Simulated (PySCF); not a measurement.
A series of substituents X on one scaffold: acetyl-X. Gas-phase values, no solvent. One relaxed conformer stands for each flexible species; it need not be the lowest. Strings in code marks are SMILES.

The four lowest singlet excitations (Tamm–Dancoff). Level of theory: PySCF with TPSSh-D3(BJ)/def2-TZVP // B3LYP-D3(BJ)/def2-TZVP. Excitations are Tamm–Dancoff values on a coarser integration grid. The basis has no diffuse functions, so Rydberg states are missing or too high.

| state | energy (eV) | wavelength (nm) | oscillator strength |
|---|---|---|---|
| S1 | 3.61 | 343 | 0.002 |
| S2 | 6.05 | 205 | 0.056 |
| S3 | 6.44 | 193 | 0.007 |
| S4 | 6.75 | 184 | 0.045 |

Question: Identify which member gives these states.
A) `CC(=O)C#N`
B) `CC(=O)[SiH3]`
C) `BC(C)=O`
D) `CSC(C)=O` (C–S–C–O torsion 0°)

Answer: B, `CC(=O)[SiH3]`
